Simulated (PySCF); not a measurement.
Predicted microwave data (PySCF, PBE0-D3(BJ)/def2-SVP geometry optimisation, gas phase, def2 core potentials past Kr) for one isomer of C3H10OSn:

```
Rotational constants : A = 7238, B = 1216, C = 1080 MHz
Dipole components    : |μa| = 1.47 D, |μb| = 0.51 D, |μc| = 0.07 D
Inertial defect      : -17.76 u·Å²
κ                    : -0.96
```

Problem. Which candidate fits, each taken in the one conformer that was computed?
A. Sn(OH)Me3, `[CH3][Sn]([OH])([CH3])[CH3]`
B. SnH2Me(OEt) (`[H][Sn]([H])([CH3])[O]CC`)
C. SnH3(OiPr), `[H][Sn]([H])([H])[O]C(C)C`

Solution. B. It is [H][Sn]([H])([CH3])[O]CC, a near-prolate asymmetric top. The candidates at the same level (rigid rotor, commonest isotopes):

| SMILES | A (MHz) | B (MHz) | C (MHz) | μa (D) | μb (D) | μc (D) | Δ (u·Å²) | point group | rotor |
| --- | --- | --- | --- | --- | --- | --- | --- | --- | --- |
| [H][Sn]([H])([CH3])[O]CC | 7238 | 1216 | 1080 | 1.47 | 0.51 | 0.07 | -17.76 | near Cs | near-prolate asymmetric top |
| [H][Sn]([H])([H])[O]C(C)C | 7169 | 1165 | 1053 | 0.79 | 0.95 | 0.72 | -24.69 | C1 | near-prolate asymmetric top |
| [CH3][Sn]([CH3])([CH3])[OH] | 2567 | 2543 | 2379 | 1.64 | 0.01 | 1.33 | -183.15 | near Cs | – |

`[H][Sn]([H])([H])[O]C(C)C` has B 4 % too low; `[CH3][Sn]([CH3])([CH3])[OH]` has C 120 % too high. No structure here is proved a minimum.

Cost: 3 timed runs behind this (PBE0-D3(BJ)/def2-SVP geometry optimisation; inputs of 15 atoms) took 69 s to 4.1 min of wall time each, on one thread of various AMD EPYC, Arm Neoverse and Intel Xeon processors. The hosts were shared with other jobs.
